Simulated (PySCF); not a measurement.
C3H8AlNO.
Atom-mapped SMILES: `[CH3:1][C:2]#[N+:3][AlH2-:4][O:5][CH3:6]` (hydrogens: H7, H8, H9 on C1; H10, H11 on Al4; H12, H13, H14 on C6)

Torsions of this conformer, `[CH3:1][C:2]#[N+:3][AlH2-:4][O:5][CH3:6]`: N3–Al4–O5–C6 -86°.

The closed-shell ground state was solved at several levels (PySCF, density fitting, gas phase, non-relativistic). Isolated species at its PBE0-D3(BJ)/def2-SVP geometry (one conformer only).

| level | basis functions | HOMO (eV) | LUMO (eV) | gap (eV) | dipole (D) |
| --- | --- | --- | --- | --- | --- |
| PBE0/pcSseg-1 | 149 | -6.79 | -0.89 | 5.90 | 8.55 |
| wB97X-D/pcSseg-2 | 335 | -8.76 | 0.89 | 9.65 | 8.64 |

Problem. What might PBE0/def2-SVPD (191 basis functions) give for the same quantities?

Solution. HOMO -6.87 eV, LUMO -0.95 eV, gap 5.92 eV, dipole 8.47 D.

Problem. Over all these levels, which gives the widest orbital gap and which the narrowest?

Solution. wB97X-D/pcSseg-2 (range-separated hybrid) has the widest, 9.65 eV, and PBE0/pcSseg-1 (global hybrid, 25 % exact exchange) the narrowest, 5.90 eV. Functional and basis both differ between the two, so the spread mixes both effects.

Problem. How far do the dipole and the HOMO energy spread over the levels?

Solution. The dipole runs from 8.47 to 8.64 D (mean 8.55 D) and the HOMO from -8.76 to -6.79 eV.

Wall times with 14 atoms in the input: PBE0/pcSseg-1 NMR shielding, 14 s; wB97X-D/pcSseg-2 NMR shielding, 65 s; TDDFT PBE0/def2-SVPD, 2.4 min. They ran on one thread (processor not recorded). This isn't a like-for-like benchmark.
